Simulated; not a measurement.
input.yaml

```yaml
crystal:
  periodic: [false, false, false]
  atoms:
    - { symbol: Al, position_ang: [0.000195, -0.165523, -0.052184] }
    - { symbol: Cl, position_ang: [-0.000391, -0.447414, 2.13193] }
    - { symbol: C, position_ang: [1.751092, -0.101105, -0.925712] }
    - { symbol: H, position_ang: [2.146815, -1.096705, -1.116741] }
    - { symbol: H, position_ang: [1.693452, 0.407596, -1.885297] }
    - { symbol: H, position_ang: [2.483594, 0.418798, -0.313659] }
    - { symbol: C, position_ang: [-1.748757, -0.071852, -0.92798] }
    - { symbol: H, position_ang: [-2.310729, -0.997563, -0.830756] }
    - { symbol: H, position_ang: [-2.363525, 0.712445, -0.492011] }
    - { symbol: H, position_ang: [-1.647624, 0.137055, -1.989153] }
    - { symbol: H, position_ang: [0.085913, 2.460703, 0.799136] }
    - { symbol: H, position_ang: [0.064364, 2.008566, 1.335926] }
basis:
  gaussian: { orbitals: "6-31G*" }
hamiltonian:
  xc: hf
relax:
  f_tol: 0.03
  max_steps: 50
```

Command:

```bash
$ dft run input.yaml --threads 1 --pin off --max-ram 2048MiB --backend cpu --events-out ev --progress --plain --runs-dir out
```

Hardware: 1 thread of Arm Neoverse V1, on a shared host.

Problem. Roughly how long does this run take, and how much memory?

Solution. 20 s, with a peak of 0.16 GiB, for 8 ionic steps.
